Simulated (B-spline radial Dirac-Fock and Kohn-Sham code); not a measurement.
## Relativistic shifts of the levels of Md¹⁷⁺

System: mendelevium as Md¹⁷⁺, configuration [Xe] 4f14 5d10 5f4 6s2.

Both columns are ΔSCF binding energies of the configuration average from an atomic code on a B-spline grid: non-relativistic Hartree-Fock with a point nucleus, and Dirac-Fock with a finite nucleus and the Coulomb interaction alone, averaged over the two j levels with weights 2j+1.

| shell | Hartree-Fock (eV) | Dirac-Fock (eV) | shift (eV) | shift (%) |
| --- | --- | --- | --- | --- |
| 1s | 122977.3 | 146926.6 | +23949.23 | +19.47 |
| 2s | 22189.9 | 28925.6 | +6735.76 | +30.36 |
| 2p | 21519.6 | 23864.9 | +2345.26 | +10.90 |
| 3s | 6097.0 | 7858.1 | +1761.06 | +28.88 |
| 3p | 5763.5 | 6444.6 | +681.16 | +11.82 |
| 3d | 5147.2 | 5116.0 | -31.23 | -0.61 |
| 4s | 1911.1 | 2412.0 | +500.85 | +26.21 |
| 4p | 1750.6 | 1938.5 | +187.93 | +10.74 |
| 4d | 1452.8 | 1441.2 | -11.63 | -0.80 |
| 4f | 1035.4 | 979.0 | -56.39 | -5.45 |
| 5s | 699.1 | 837.4 | +138.31 | +19.78 |
| 5p | 628.6 | 676.6 | +48.00 | +7.64 |
| 5d | 501.5 | 495.8 | -5.66 | -1.13 |
| 5f | 350.4 | 337.1 | -13.31 | -3.80 |
| 6s | 320.3 | 364.3 | +44.00 | +13.73 |

Relativity binds 1s, 2s, 2p, 3s, 3p, 4s, 4p, 5s, 5p, 6s more strongly, among those listed most of all 2s in relative terms, and 3d, 4d, 4f, 5d, 5f more weakly, because the contracted s and p shells screen the nucleus better.

Values without a named source are computed, but for edge energies of neutral atoms, which are taken from tables.
